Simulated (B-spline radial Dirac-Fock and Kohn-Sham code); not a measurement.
Photoabsorption cross section of Db⁺ by shell

System: Db⁺ in the configuration [Rn] 5f14 6d2 7s2 (predicted ground configuration).

The computed values come from an atomic code on a B-spline grid: a relativistic central-field model (Hartree-Slater potential of the initial state, Latter tail, multipole expansion of the photon field, Dirac-Fock thresholds).

Computed thresholds (eV): K 160740.3, L1 31900.8, L2 30882.2, L3 23406.5, M1 8471.9, M2 8003.1, M3 6209.5, M4 5496.2, M5 5169.3, N1 2371.4, N2 2150.2, N3 1648.9, N4 1305.6, N5 1219.4, N6 766.4, N7 742.5, O1 589.2, O2 493.6, O3 360.7, O4 220.3, O5 200.6, O6 39.62, O7 36.38, P1 103.4, P2 70.55, P3 46.69, P4 14.68, P5 13.74, Q1 14.96.

```
photon energy (eV)  total (b)  K (%)  L (%)  M (%)  N (%)  O (%)  P (%)  Q (%)
              29.3  6.826e+06      –      –      –      –      –   94.8    5.2
              32.2  5.379e+06      –      –      –      –      –   94.7    5.3
              52.6  8.485e+06      –      –      –      –   43.0   55.9    1.0
               101  2.500e+07      –      –      –      –   93.3    6.7    0.1
               180  6.092e+06      –      –      –      –   93.2    6.7    0.1
               415     990900      –      –      –      –   91.4    8.4    0.2
               517  1.103e+06      –      –      –      –   94.3    5.5    0.2
               588  1.044e+06      –      –      –      –   95.0    4.9    0.1
               612  1.057e+06      –      –      –      –   95.3    4.6    0.1
               632  1.036e+06      –      –      –      –   95.4    4.5    0.1
               825  2.086e+06      –      –      –   60.9   37.5    1.6    0.0
               892  4.232e+06      –      –      –   82.4   16.9    0.7    0.0
              1110  3.088e+06      –      –      –   81.9   17.4    0.7    0.0
              1390  2.439e+06      –      –      –   83.9   15.5    0.7    0.0
              1450  2.253e+06      –      –      –   83.7   15.6    0.7    0.0
              2730     654100      –      –      –   82.9   16.2    0.9    0.0
              4570     199900      –      –      –   81.3   17.5    1.2    0.0
              5420     293200      –      –   54.5   36.8    8.1    0.6    0.0
              5550     383400      –      –   67.1   26.5    5.9    0.4    0.0
             10900      90500      –      –   73.4   21.0    5.1    0.5    0.0
             11400      80890      –      –   73.3   21.0    5.1    0.5    0.0
             35800      16200      –   73.1   19.7    5.6    1.5    0.2    0.0
             70900       2840      –   74.2   18.8    5.3    1.4    0.2    0.0
            120000      717.5      –   74.4   18.6    5.3    1.4    0.3    0.0
```

Run: 12 s of CPU time on 1 thread of Neoverse-N1 (shared host), peak memory 0.49 GiB.
